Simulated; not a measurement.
Ideal-gas functions of C$_{2}$H$_{2}$AlF (`C#[C][AlH][F]`) at 500 K and 1 bar, from a frequency run at PBE0-D4/def2-TZVP.

Molar mass 72.02 g/mol, point group Cs (symmetry number 1), electronic degeneracy 1, moments of inertia 21.294, 166.482, 187.776 u Å². Harmonic wavenumbers (cm⁻¹, unscaled): 131, 183, 309, 501, 585, 670, 729, 756, 859, 2000, 2134, 3456.

Use S(trans) = R[1.5 ln M + 2.5 ln T − 1.1517]; rotational temperatures θ = 24.2544 K / I; S(rot) = R[ln(√π/σ · √(T³/θAθBθC)) + 1.5]; for each mode x = 1.438777 ν̃/T, S = R[x/(eˣ − 1) − ln(1 − e⁻ˣ)] and H = RT x/(eˣ − 1); 1 cm⁻¹ = 0.0119627 kJ/mol; R = 8.31446 J/(mol·K).

Problem. By hand: the entropy, in J/(mol·K).

Solution. Translation 172.9. Rotation: θ = 1.139, 0.1457, 0.1292 K, giving 110.7. Vibration, mode by mode: 16.48, 13.74, 9.56, 5.96, 4.90, 4.04, 3.53, 3.32, 2.63, 0.18, 0.13, 0.00, in all 64.5. Electronic 0.0. Sum 348.1 J/(mol·K).

Problem. By hand: H − E and G − E in kJ/mol, counted from the electronic energy.

Solution. Zero-point energy ½ × 12313 × 0.0119627 = 73.6; thermal vibration 17.4; translation, rotation and pV give 4 RT = 16.6. H − E = 107.6 kJ/mol, and G − E = 107.6 − 500 × 348.1/1000 = -66.5 kJ/mol.

Vibration gives 19 % of the entropy, 16.5 J/(mol·K) of it from the mode under 150 cm⁻¹: soft modes count most, and the harmonic formula is weakest for them.

Wall-clock times of runs on this molecule (6 atoms): PBE0-D4/def2-TZVP relaxation, 14 s; PBE0-D4/def2-TZVP vibrational analysis, 58 s. They ran on 2 threads (processor not recorded). The program was a development build.
